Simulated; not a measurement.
Reactions of CH$_{6}$Cl$_{2}$Si$_{2}$, SMILES `[SiH3]C[SiH](Cl)Cl`.

Calculated with an electronic-structure code (gas phase, PBE0-D4/def2-TZVP geometries, no zero-point term in ΔE). CCSD(T)/CBS adds triple-zeta CCSD(T) − MP2 to the extrapolated MP2 energy (def2 sets, frozen cores). This one scheme is used for every species. DFT in def2-TZVPP. def2 core potentials past Kr. For Ga, Sn outer-core shells are correlated without core-valence functions, which leaves a few kJ/mol of doubt a bond. Scalar relativity is left out up to krypton. One conformer a species, not always the lowest.

```csv
reaction,CCSD(T)/CBS(def2) (kJ/mol)
`[SiH3]C[SiH](Cl)Cl` + `[CH3][GaH][F]` → `[CH3][Ga]([F])[SiH3]` + `C[SiH](Cl)Cl`,?
`[SiH3]C[SiH](Cl)Cl` + `[OH][SnH3]` → `[SiH3][O][SnH3]` + `C[SiH](Cl)Cl`,-103
`[SiH3]C[SiH](Cl)Cl` + `C=CS` → `C=CSC[SiH3]` + dichlorosilane,68
`[SiH3]C[SiH](Cl)Cl` + `CSS` → `CSS[SiH3]` + `C[SiH](Cl)Cl`,-56
`[SiH3]C[SiH](Cl)Cl` + `O[SiH2]S` → `[SiH3]O[SiH2]S` + `C[SiH](Cl)Cl`,-100
`[SiH3]C[SiH](Cl)Cl` + propene → `C=CC[SiH3]` + `C[SiH](Cl)Cl`,8
`[SiH3]C[SiH](Cl)Cl` + `C=C[SiH2]Cl` → `[SiH3]/C=C/[SiH2]Cl` + `C[SiH](Cl)Cl`,?
`[SiH3]C[SiH](Cl)Cl` + `OCS` → `OCSC[SiH3]` + dichlorosilane,53
`[SiH3]C[SiH](Cl)Cl` + `O[SiH2]F` → `F[SiH2]O[SiH](Cl)Cl` + `C[SiH3]`,?
```

Fill in the missing values. (An estimate is asked.)

The program gave: `[SiH3]C[SiH](Cl)Cl` + `[CH3][GaH][F]` → `[CH3][Ga]([F])[SiH3]` + `C[SiH](Cl)Cl`: -18.1 kJ/mol; `[SiH3]C[SiH](Cl)Cl` + `C=C[SiH2]Cl` → `[SiH3]/C=C/[SiH2]Cl` + `C[SiH](Cl)Cl`: +4.6 kJ/mol; `[SiH3]C[SiH](Cl)Cl` + `O[SiH2]F` → `F[SiH2]O[SiH](Cl)Cl` + `C[SiH3]`: -106.4 kJ/mol.

Largest T1 diagnostic: 0.014, for `[OH][SnH3]`.

Wall-clock times of runs on species here (5 to 13 atoms): PBE0-D4/def2-TZVPP single point (22 runs), 0.7 to 6 s each; PBE0-D4/def2-TZVP relaxation (22 runs), 2.9 to 78 s each; CCSD(T)/def2-TZVPP single point (22 runs), 3.9 s to 4.6 min each; PBE0-D4/def2-TZVP vibrational analysis (20 runs), 18 s to 4 min each. They ran on 2 to 4 threads of various AMD EPYC, Arm Neoverse and Intel Xeon processors (where recorded). Some hosts were shared, so the times are rough. The program was a development build.
